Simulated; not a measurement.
Reaction (redistribution): `CC(F)(F)[SiH2]F` + `[SiH3][NH][GeH3]` → `F[SiH2]N[SiH3]` + `C[C](F)(F)[GeH3]`

Isolated molecules relaxed with PBE0-D4/def2-TZVP; ΔE leaves out vibrations. CBS: MP2 limit from def2 TZ/QZ plus the TZ coupled-cluster correction, frozen cores. This one scheme is used for every species. DFT in def2-TZVPP. For Ge outer-core shells are correlated without core-valence functions, which leaves a few kJ/mol of doubt a bond. Scalar relativity is left out up to krypton. One conformer a species, not always the lowest.

`CC(F)(F)[SiH2]F`:

Z-matrix (Å, degrees):
```
C
C 1 1.500
H 1 1.092 2 109.2
H 1 1.091 2 110.0 3 -119.9
H 1 1.091 2 110.2 3 119.9
F 2 1.373 1 109.0 3 56.5
F 2 1.379 1 109.2 3 -58.9
Si 2 1.916 1 117.2 3 -179.5
F 8 1.598 2 107.9 1 -55.0
H 8 1.478 2 109.5 1 -173.9
H 8 1.481 2 109.1 1 62.6
```

`[SiH3][NH][GeH3]`:

```xyz
10

Si   -0.010   -1.581    0.078
N    -0.594    0.017    0.315
Ge    0.201    1.588   -0.216
H     0.875   -1.557   -1.116
H    -1.145   -2.518   -0.148
H     0.780   -2.121    1.223
H    -1.347    0.137    0.976
H     1.068    1.252   -1.436
H     1.078    2.190    0.901
H    -0.906    2.593   -0.577
```

`F[SiH2]N[SiH3]`:

```xyz
10

F    -2.459    0.448    0.537
Si   -1.006    1.102    0.378
N     0.025    0.176   -0.617
Si    1.060   -1.136   -0.157
H    -1.222    2.429   -0.242
H    -0.426    1.168    1.736
H    -0.054    0.351   -1.609
H     0.604   -2.431   -0.728
H     1.027   -1.206    1.324
H     2.453   -0.901   -0.623
```

`C[C](F)(F)[GeH3]`:

Z-matrix (Å, degrees):
```
C
C 1 1.501
H 1 1.091 2 110.2
H 1 1.091 2 110.2 3 -120.4
H 1 1.093 2 109.2 3 119.8
F 2 1.372 1 108.9 3 -62.3
F 2 1.372 1 108.9 3 -177.3
Ge 2 2.003 1 116.2 3 60.2
H 8 1.535 2 108.5 1 59.5
H 8 1.535 2 108.5 1 -59.8
H 8 1.532 2 108.3 1 179.9
```

```
             level  ΔE (kcal/mol)
         r2SCAN-D4          -16.1
               PBE          -15.5
     HF/def2-TZVPP          -14.5
SCS-MP2/def2-QZVPP          -15.5
```

Q: What does CCSD(T)/CBS give? (An estimate is asked.)

A: The calculation gave: -16.1 kcal/mol. The listed levels differ from it by 0.0, 0.6, 1.6, 0.6 kcal/mol.

Largest T1 diagnostic among the species: 0.012.

In def2-TZVPP, CCSD(T) changes the Hartree–Fock value by −1.1 kcal/mol (the triples alone add −0.1 kcal/mol) and MP2 changes it by −1.4 kcal/mol.

CCSD(T)/CBS has its own doubt, a few kJ/mol and more with outer-core shells, so smaller differences from it don't rank the levels.

Wall-clock times of runs on species here (10 to 11 atoms): PBE0-D4/def2-TZVPP single point (4 runs), 3.5 to 4.1 s each on 2 to 4 threads; r2SCAN-D4/def2-TZVPP single point (4 runs), 5 to 6 s each on 2 to 4 threads; CCSD(T)/def2-QZVPP single point, 13 s on one NVIDIA H100 GPU, with 2 threads; PBE0-D4/def2-TZVP relaxation (4 runs), 10 to 37 s each on 2 to 4 threads, plus one NVIDIA H100 GPU for one of the runs; PBE0-D4/def2-TZVP vibrational analysis (2 runs), 46 s to 2.2 min each on 2 threads, plus one NVIDIA H100 GPU for one of the runs; CCSD(T)/def2-TZVPP single point (4 runs), 2 s to 5.6 min each on 2 to 4 threads, plus one NVIDIA H100 GPU for one of the runs. They ran on various AMD EPYC and Arm Neoverse processors (where recorded). Some hosts and some GPUs were shared, and the program was a development build.
